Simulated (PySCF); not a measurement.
The calculation used delta-SCF UKS SCAN, pcX-2 on the ionised atom, pcseg-1 elsewhere, spin-free X2C (PySCF). Geometries: PBE0-D3(BJ)/def2-SVP; isolated species, one conformer each. Values against the vacuum level.

Question: Order these sites by rising C 1s binding energy.
A. C1 in `[CH:1]#[C:2][CH2:3][NH2:4]`
B. C5 in `[O:1]=[C:2]([OH:3])/[CH:4]=[CH:5]\[Cl:6]`
C. C3 in `[NH2:1][CH:2]1[CH:3]=[CH:4]1`
D. C5 in `[N:1]#[C:2][S:3][c:4]1[cH:5][cH:6][cH:7][o:8]1`
E. C3 in `[H]/[N:4]=[CH:3]\[CH:2]=[CH2:1]`

Answer: A (290.32 eV), C (290.64 eV), D (291.22 eV), E (292.12 eV), B (292.75 eV).

From the lowest up, the atoms are bonded to: C (triple bond) and H (290.32); C (double bond), C and H (290.64); 2 C (aromatic in the SMILES) and H (291.22); N (double bond), C and H (292.12); Cl, C (double bond) and H (292.75).

Question: Order these sites by rising N 1s binding energy.
A. Nitrogen in `N=S=O`
B. Nitrogen in `NC1C=C1`
C. Nitrogen in `C#CCN`
D. Nitrogen in `[H]/N=C\C=C`

Answer: D (404.41 eV), B (404.84 eV), C (405.29 eV), A (406.00 eV).

The highest is bonded to S (double bond) and H, the lowest to C (double bond) and H; the range is 1.59 eV.

Question: Rank by computed O 1s binding energy, lowest first.
A. Oxygen in `N=S=O`
B. O3 in `[O:1]=[C:2]([OH:3])/[CH:4]=[CH:5]\[Cl:6]`
C. Oxygen in `N#CSC1=CC=CO1`

Answer: A (538.55 eV), B (540.16 eV), C (540.62 eV).

The highest is bonded to 2 C (aromatic in the SMILES), the lowest to S (double bond); the range is 2.07 eV.

1 of these hole states is spin-contaminated (⟨S²⟩ 0.93, against 0.75; counted from 0.85) and less certain.

Cost: 6 timed runs behind this (inputs of 4 to 11 atoms) needed 9.9 to 62 s of wall time each (median 16 s), on one thread of AMD EPYC 9R14 or Arm Neoverse V1 (where recorded). Some hosts were shared with other jobs.
